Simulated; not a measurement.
Computed with an electronic-structure code on PBE0-D4/def2-TZVP structures; ΔE is electronic, products minus reactants. CCSD(T)/CBS is the MP2 limit (def2-TZVPP, def2-QZVPP) plus CCSD(T) − MP2 in def2-TZVPP, frozen cores. This one scheme is used for every species. DFT in def2-TZVPP. One conformer a species, not always the lowest.

`CO[SiH](C)S` + NH₃ → `CO[SiH](C)N` + H₂S  (ligand exchange at the Si–S bond)

`CO[SiH](C)S`:

Z-matrix (Å, degrees):
```
C
O 1 1.408
H 1 1.095 2 111.1
H 1 1.097 2 111.5 3 121.5
H 1 1.091 2 108.3 3 -119.3
Si 2 1.640 1 123.7 3 -63.3
S 6 2.147 2 112.5 1 57.5
C 6 1.850 2 106.7 1 176.3
H 6 1.489 2 109.2 1 -60.4
H 7 1.342 6 94.4 2 -88.7
H 8 1.092 6 110.7 2 174.2
H 8 1.092 6 110.2 2 53.8
H 8 1.092 6 110.5 2 -65.7
```

NH₃:

```xyz
4

N     0.116   -0.215   -0.140
H    -0.346   -0.523    0.707
H     0.808    0.473    0.132
H    -0.578    0.266   -0.699
```

`CO[SiH](C)N`:

Z-matrix (Å, degrees):
```
C
O 1 1.405
H 1 1.092 2 108.6
H 1 1.097 2 111.6 3 -119.1
H 1 1.097 2 111.7 3 119.3
Si 2 1.650 1 123.3 3 -170.9
N 6 1.710 2 114.4 1 58.8
C 6 1.863 2 110.9 1 -62.1
H 6 1.482 2 102.2 1 177.2
H 7 1.006 6 123.2 2 64.0
H 7 1.005 6 122.6 2 -98.8
H 8 1.092 6 110.6 2 -51.5
H 8 1.094 6 111.5 2 68.3
H 8 1.092 6 110.8 2 -171.5
```

H₂S:

```xyz
3

S    -0.044   -0.618    0.009
H     0.001    0.325    0.962
H     0.043    0.293   -0.971
```

```json
{"level": "B2PLYP", "ΔE (kJ/mol)": "5.5"}
{"level": "PBE", "ΔE (kJ/mol)": "15.2"}
```

(1) What does CCSD(T)/CBS give? (Estimate.)

Largest T1 diagnostic among the species: 0.011.

## Answers

(1) The calculation gave: +8.4 kJ/mol. The listed levels differ from it by -2.9, 6.8 kJ/mol.

In def2-TZVPP, CCSD(T) changes the Hartree–Fock value by +8.5 kJ/mol (the triples alone add +2.6 kJ/mol) and MP2 changes it by +11.8 kJ/mol.

CCSD(T)/CBS has its own doubt, a few kJ/mol and more with outer-core shells, so smaller differences from it don't rank the levels.

Wall-clock times of runs on species here (3 to 14 atoms): PBE0-D4/def2-TZVPP single point (4 runs), 0.25 to 8 s each on 2 threads, plus one NVIDIA H100 GPU for 2 of the runs; PBE0-D4/def2-TZVP vibrational analysis (2 runs), 2.9 to 7.5 s each on 2 threads; CCSD(T)/def2-QZVPP single point (2 runs), 8 to 10 s each on 2 threads; PBE0-D4/def2-TZVP relaxation (4 runs), 0.6 to 67 s each on 2 threads, plus one NVIDIA H100 GPU for 2 of the runs. The processor was AMD EPYC 7R13 (where recorded). Some hosts and some GPUs were shared, and the program was a development build.
